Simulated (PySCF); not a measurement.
## Spinor energies of Lr⁷⁵⁺ (lawrencium, charge +75)

Start: [Ar] 3d10. Calculated with PySCF 2.14 in an uncontracted even-tempered set (17 s from 10 bohr⁻², ratio 2.6; 15 p from 13 bohr⁻², ratio 2.6; 10 d from 13 bohr⁻², ratio 2.6; 5 f from 14 bohr⁻², ratio 2.8): generalised Hartree-Fock with the X2C-1e Hamiltonian and a Gaussian nucleus; spin-orbit coupling (SO) screened by Boettger's factors.

| spinor shell | electrons | ε, screened SO (eV) | weight of nominal j (screened SO) | rms radius, screened SO (bohr) |
| --- | --- | --- | --- | --- |
| 1s1/2 | 2 | -159353.8 | 1.000 | 0.0127 |
| 2s1/2 | 2 | -35592.1 | 1.000 | 0.0515 |
| 2p1/2 | 2 | -34644.6 | 1.000 | 0.0426 |
| 2p3/2 | 4 | -27787.8 | 1.000 | 0.0536 |
| 3s1/2 | 2 | -13000.5 | 1.000 | 0.130 |
| 3p1/2 | 2 | -12583.1 | 1.000 | 0.122 |
| 3d3/2 | 4 | -10262.0 | 1.000 | 0.122 |
| 3d5/2 | 6 | -9933.0 | 1.000 | 0.127 |

(1) Where does 3p3/2 lie, and what is the 3p spin-orbit splitting (screened SO)?

| quantity | screened SO |
| --- | --- |
| E (hartree) | -32078.20475 |
| M_J | 0 |
| ⟨J²⟩ | 0.000 |
| ⟨L²⟩ | 0.297 |
| ⟨S²⟩ | 0.297 |

Breit and QED terms are absent; they matter most for the inner s and p1/2 levels.

Densities and radii are taken from the X2C orbitals without a picture-change correction, which distorts them close to the nucleus.

## Answers

(1) At -10862.7 eV, 1720.4 eV above 3p1/2.

Time and hardware: the PySCF run behind this took 14 s on one thread of Arm Neoverse V2. The host was shared with other jobs. Work shared with other runs, such as the integrals, isn't counted.
